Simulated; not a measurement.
Stepwise reaction of `CB(C)CO` with water, as a gas-phase model of exchange steps in deposition or etching. ΔE in kJ/mol.

Calculated with an electronic-structure code (gas phase, PBE0-D4/def2-TZVP geometries, no zero-point term in ΔE). CCSD(T)/CBS is the MP2 limit (def2-TZVPP, def2-QZVPP) plus CCSD(T) − MP2 in def2-TZVPP, frozen cores. This one scheme is used for every species. Functionals use def2-TZVPP. B3LYP here is the variant with VWN-RPA as its local correlation; programs differ in this. Each species was taken in one conformer, which may not be the lowest.

| step | reaction | PBE-D4 | B3LYP-D4 | ωB97M-V | CCSD(T)/CBS |
| --- | --- | --- | --- | --- | --- |
| 2 | `CB(O)CO` + H₂O → `OCB(O)O` + CH₄ | -146.4 | -155.2 | -152.6 | -148.5 |

(1) Give the row of step 1, `CB(C)CO` + H₂O → `CB(O)CO` + CH₄. (Best estimate.)

(2) By hand: ΔE of the 2 steps together at CCSD(T)/CBS.

Results:

(1) The calculation gave: 
| step | reaction | PBE-D4 | B3LYP-D4 | ωB97M-V | CCSD(T)/CBS |
| --- | --- | --- | --- | --- | --- |
| 1 | `CB(C)CO` + H₂O → `CB(O)CO` + CH₄ | -133.0 | -140.4 | -137.8 | -132.6 |

(2) (-132.6) + (-148.5) = -281.1 kJ/mol, or -140.6 kJ/mol a step.

In ΔE each step is lower than the one before. All are downhill at CCSD(T)/CBS. PBE-D4 differs from CCSD(T)/CBS by -0.4 to 2.1 kJ/mol a step. Isolated molecules leave out the surface, adducts and barriers. Largest T1 diagnostic: 0.012.

Wall-clock times of runs on species here (3 to 14 atoms): B97M-V/def2-TZVPP single point (2 runs), 0.55 to 1 s each on 2 threads; CCSD(T)/def2-TZVPP single point (5 runs), 0.3 s to 6.5 min each on 2 to 4 threads. They ran on various Arm Neoverse and Intel Xeon processors (where recorded). Some hosts were shared with other jobs. The program was a development build.
